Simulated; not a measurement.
**Which method gave which barrier?**

Saddle point of C3H10Si, singlet (CH₆Si ([CH3][SiH3]) + C₂H₄ (C=C) → C₃H₁₀Si (CCC[SiH3]); bonds formed: Si1–C6, C2–C7; bonds broken: Si1–C2), PBE0-D4/def2-TZVP structure:

Si1  (-0.767, -0.117, 0.840)
C2  (1.307, -0.415, 0.639)
H3  (-0.339, 1.280, 1.232)
H4  (-1.721, -0.300, 2.009)
H5  (-0.828, -1.560, 0.388)
C6  (-1.132, 0.495, -1.011)
C7  (0.271, 0.298, -1.159)
H8  (1.256, -0.721, 1.697)
H9  (1.686, -1.280, 0.100)
H10  (1.983, 0.436, 0.610)
H11  (-1.488, 1.519, -0.993)
H12  (-1.786, -0.212, -1.507)
H13  (0.929, 1.156, -1.164)
H14  (0.630, -0.579, -1.680)
(Å)

Program: an electronic-structure code. Basis: def2-TZVPP, with def2-QZVPP for the basis limit. Cores are frozen in the correlated methods. Extrapolation: Hartree–Fock as exp(−7.88 √X), correlation as X^−2.97. Four methods, as single points on the PBE0-D4 structures, gave these electronic barriers from the start structure: 264.1, 283.0, 298.1, 393.2 kJ/mol.

Q: The methods were, in alphabetical order, BLYP-D4, CCSD(T), HF, r2SCAN-D4. Which gave which? (A judgement: the text doesn't fix the answer.)

A: By the calculation: r2SCAN-D4 264.1; BLYP-D4 283.0; CCSD(T) 298.1; HF 393.2 kJ/mol. For comparison, CCSD(T) at an estimated basis limit (MP2 extrapolated from triple and quadruple zeta, plus CCSD(T) − MP2 in triple zeta) gives 295.6 kJ/mol.

T1 diagnostic: at most 0.019.

Labels in which every atom is bracketed show which atoms are joined, not bond orders.

For scale, one of the runs: CCSD(T)/def2-TZVPP, 275 basis functions (an equivalent command: `dft run in.yaml --threads 4`). The run took 2.5 min on 4 CPU threads (shared host), with 7.4 GiB of host memory at its peak.
